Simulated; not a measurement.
Excited configurations of neutral radium: one electron is placed in a higher orbital outside [Rn] 7s1. The ground configuration is [Rn] 7s2. Calculated with a radial shooting solver on a logarithmic mesh with Libxc functionals: Dirac Kohn-Sham, PBEsol, spin-unpolarised, spherical densities, finite nucleus; open shells fill j = l - 1/2 first; Fermi nuclear charge, rms radius 5.7211 fm. Excitation = E - E(ground); binding = E(ion) - E, where the ion is the core of charge +1; n* = 1/sqrt(2 binding) in atomic units, and the quantum defect is n - n*.

outer orbital,excitation (eV),binding (eV),n*,quantum defect
5f5/2,4.467,0.998,3.693,1.307
6d3/2,1.860,3.605,1.943,4.057
7p1/2,2.048,3.417,1.995,5.005
7d3/2,4.066,1.399,3.118,3.882
7f5/2,4.856,0.609,4.728,2.272

The Delta-SCF ionisation energy is 5.465 eV (NIST Atomic Spectra Database: 5.278 eV, measured). Self-interaction in the functional shifts the binding energies and quantum defects, so they are the method's values and not measured ones. Spin polarisation and multiplet splitting are left out, so open shells lie too high by an amount that depends on their filling.

Beside tabulated values, note that spin-unpolarised runs miss the spin-polarisation part of the exchange energy of open shells.

Cost: 7 timed runs behind this took 0.16 to 0.57 s of wall time each (median 0.18 s), on one thread of Arm Neoverse V2. The hosts were shared with other jobs.
